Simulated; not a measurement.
Species: Hs VI. Configuration: [Rn] 5f14 6d3.

All-electron calculation, non-relativistic Kohn-Sham, LDA (Slater exchange, Perdew-Wang correlation), spin-polarised, spherical densities, point nucleus; open shells are filled with parallel spins first (spin-orbit coupling, left out, can overturn this in heavy ions); relativity is left out, which matters for an element this heavy. Program: a radial shooting solver on a logarithmic mesh with Libxc functionals.

Energy parts (eV):
part                       energy
total                 -1021565.58
kinetic                1021332.45
electron-nucleus      -2417347.97
Hartree                 389481.66
exchange-correlation    -15031.72

Orbitals (lengths in bohr, moments of r in powers of bohr; r(90%) holds 90 % of the orbital's charge):
orbital	occ.	eigenvalue (eV)	r(90%)	<1/r>
1s up	1	-140136.9	0.0249	107.4
1s down	1	-140136.9	0.0249	107.4
2s up	1	-25161.21	0.0890	25.64
2s down	1	-25161.08	0.0890	25.64
2p up	3	-24480.28	0.0789	25.70
2p down	3	-24480.17	0.0789	25.70
3s up	1	-6730.374	0.208	10.24
3s down	1	-6730.309	0.208	10.24
3p up	3	-6383.966	0.201	10.22
3p down	3	-6383.906	0.201	10.22
3d up	5	-5734.337	0.179	10.19
3d down	5	-5734.250	0.179	10.19
4s up	1	-1892.445	0.421	4.786
4s down	1	-1892.348	0.421	4.786
4p up	3	-1723.319	0.422	4.722
4p down	3	-1723.218	0.422	4.722
4d up	5	-1404.960	0.419	4.596
4d down	5	-1404.845	0.419	4.596
4f up	7	-956.6531	0.402	4.412
4f down	7	-956.5463	0.402	4.412
5s up	1	-484.4883	0.824	2.340
5s down	1	-484.2822	0.824	2.340
5p up	3	-412.0163	0.852	2.256
5p down	3	-411.8041	0.852	2.256
5d up	5	-280.9460	0.925	2.073
5d down	5	-280.7010	0.924	2.074
6s up	1	-119.2403	1.76	1.039
6s down	1	-117.6328	1.75	1.045
5f up	7	-116.6203	1.15	1.703
5f down	7	-116.1858	1.15	1.707
6p up	3	-96.1774	1.92	0.9519
6p down	3	-94.3884	1.91	0.9574
6d up	3	-59.8815	2.40	0.7612
6d down	0	-57.8514	2.41	0.7625
7s up	0	-44.7303	3.57	0.4954
7s down	0	-43.3676	3.63	0.4861
7p up	0	-37.6061	3.95	0.4502
7p down	0	-36.5066	4.03	0.4399

The highest occupied level is 6d up at -59.881 eV. The electron density at the nucleus is 9.131e+05 e/bohr^3. The density falls to 0.001 e/bohr^3 at r = 3.19 bohr. Spin moment in Bohr magnetons: 3. Virial ratio -V/T = 2.00023. The spin density at the nucleus is -3.034 e/bohr^3 (1s -0.062, 2s -0.064, 3s -0.120, 4s -0.049, 5s 0.087, 6s -2.828).

Cost: the run behind this took 0.3 s on one thread (processor not recorded).
